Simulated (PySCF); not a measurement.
Lewis adducts of Al(F)3. All species are isolated molecules in the gas phase. One relaxed conformer stands for each flexible species; it need not be the lowest. Strings in code marks are SMILES.

The charge on the central atom (Mulliken) from two functionals at the same geometries (B3LYP-D3(BJ)/def2-SVP), both in PySCF: PBE-D3(BJ)/def2-TZVP and B3LYP-D3(BJ)/def2-TZVP. B3LYP has the VWN-RPA correlation part, as in Gaussian. 

```json
[
 {"species": "adduct with NH3", "B3LYP-D3(BJ)/def2-TZVP (e)": "0.82"},
 {"species": "adduct with N(CH3)3 ([Al(F)3(N(CH3)3)])", "B3LYP-D3(BJ)/def2-TZVP (e)": "0.78"},
 {"species": "adduct with CH3CN ([Al(F)3(CH3CN)])", "B3LYP-D3(BJ)/def2-TZVP (e)": "0.76"},
 {"species": "adduct with CH3OH", "B3LYP-D3(BJ)/def2-TZVP (e)": "0.83"}
]
```

**Question.** What does PBE-D3(BJ)/def2-TZVP give for each?

**Answer.** 
- adduct with NH3: 0.67
- adduct with N(CH3)3 ([Al(F)3(N(CH3)3)]): 0.64
- adduct with CH3CN ([Al(F)3(CH3CN)]): 0.61
- adduct with CH3OH: 0.68
Over these rows, drawn at random from the members with no instability flagged (it was tested for open shells, ions and some series alone), PBE minus B3LYP-D3(BJ): mean -0.15 e, from -0.15 e to -0.14 e.
